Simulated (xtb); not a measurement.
C2H10FNSi2, SMILES CC[SiH2][Si@@H](N)F. All values are semi-empirical tight-binding results from xtb (GFN2-xTB unless named), good for trends rather than for accurate numbers. The structure is a stationary point at GFN2-xTB. The structure was generated by enumeration; whether it is a known compound was not checked. The values are those of a single conformer.

Optimised geometry:

Bonds (Å): C1–C2 1.523, C1–H7 1.088, C1–H8 1.089, C1–H9 1.088, C2–Si3 1.904, C2–H10 1.092, C2–H11 1.092, Si3–Si4 2.295, Si3–H12 1.477, Si3–H13 1.473, Si4–N5 1.717, Si4–F6 1.630, Si4–H14 1.459, N5–H15 1.006, N5–H16 1.007. Angles (°): C2–C1–H7 110.5, C2–C1–H8 111.3, C2–C1–H9 110.6, H7–C1–H8 108.2, H7–C1–H9 108.0, H8–C1–H9 108.2, C1–C2–Si3 112.7, C1–C2–H10 108.9, C1–C2–H11 109.0, Si3–C2–H10 109.8, Si3–C2–H11 110.0, H10–C2–H11 106.2, C2–Si3–Si4 110.4, C2–Si3–H12 107.4, C2–Si3–H13 107.7, Si4–Si3–H12 113.6, Si4–Si3–H13 112.1, H12–Si3–H13 105.3, Si3–Si4–N5 110.5, Si3–Si4–F6 106.8, Si3–Si4–H14 122.9, N5–Si4–F6 110.5, N5–Si4–H14 105.0, F6–Si4–H14 100.5, Si4–N5–H15 121.1, Si4–N5–H16 120.2, H15–N5–H16 110.1.

The orbital gap is 4.50 eV and the dipole moment is 1.96 D. The zero-point energy comes out as 73.9 kcal/mol, the G − E(el) at 298.15 K (modified RRHO) is 51.3 kcal/mol and the static polarisability (D4 model) is 93.3 bohr³. The solvation energy, GFN2-xTB/ALPB(water) comes out as -3.3 kcal/mol and the solvation energy, GFN2-xTB/ALPB(ether) is -6.3 kcal/mol.

Computed atomic charges and the Wiberg bond orders between heavy atoms:
charges (e) C1 -0.10, C2 -0.16, Si3 0.39, Si4 0.48, N5 -0.42, F6 -0.31, H7 0.02, H8 0.03, H9 0.02, H10 0.01, H11 0.01, H12 -0.09, H13 -0.10, H14 -0.08, H15 0.15, H16 0.15. Bond orders C1–C2 1.04, C2–Si3 0.90, Si3–Si4 0.79, Si4–N5 1.15, Si4–F6 1.05.
